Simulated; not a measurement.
Species: Th79+. Configuration: [Ne] 3s1 (the NIST ground configuration). Calculated with a radial shooting solver on a logarithmic mesh with Libxc functionals: scalar-relativistic Kohn-Sham, PBEsol, spin-polarised, spherical densities, finite nucleus; open shells are filled with parallel spins first (spin-orbit coupling, left out, can overturn this in heavy ions); Fermi nuclear charge, rms radius 5.7848 fm.

Normalised radial functions P(r) = r R(r), r in bohr:

r           2p up    3s up  3s down
0.0009499  0.0341   0.5621   0.5626
0.00117    0.0476   0.6421   0.6426
0.001452   0.0673   0.7323   0.7329
0.001802   0.0952   0.8281   0.8288
0.002236   0.1343   0.9265   0.9272
0.002753   0.1867   1.0189   1.0197
0.003417   0.2622   1.1050   1.1059
0.00424    0.3665   1.1703   1.1712
0.005221   0.5031   1.1998   1.2007
0.006479   0.6937   1.1774   1.1783
0.008042   0.9461   1.0791   1.0800
0.009901   1.2588   0.8913   0.8919
0.01229    1.6635   0.5806   0.5810
0.01525    2.1480   0.1455   0.1454
0.01893    2.6936  -0.3963  -0.3968
0.0233     3.2355  -0.9654  -0.9664
0.02892    3.7418  -1.5006  -1.5019
0.0359     4.0877  -1.8223  -1.8236
0.0442     4.1639  -1.7619  -1.7626
0.05485    3.8961  -1.1836  -1.1830
0.06808    3.2730  -0.0882  -0.0858
0.08382    2.4399   1.2366   1.2403
0.104      1.5302   2.4567   2.4599
0.1291     0.7828   3.0413   3.0418
0.1602     0.3109   2.7733   2.7717
0.1973     0.0950   1.9342   1.9324
0.2448     0.0189   0.9800   0.9790
0.3039     0.0023   0.3461   0.3461
0.3741     0.0002   0.0845   0.0847
0.4643     0.0000   0.0117   0.0118

2p up: eigenvalue -24594 eV, 0 radial nodes, <r> = 0.0539 bohr, 90 % of the charge inside 0.0879 bohr. 3s up: eigenvalue -11483.1 eV, 2 radial nodes at r = 0.0162, 0.0691 bohr, <r> = 0.141 bohr, 90 % of the charge inside 0.205 bohr. 3s down (empty): eigenvalue -11448.9 eV, 2 radial nodes at r = 0.0162, 0.0690 bohr, <r> = 0.141 bohr, 90 % of the charge inside 0.205 bohr.

Run time: the calculation behind this took 0.1 s (wall time) on one thread (processor not recorded).
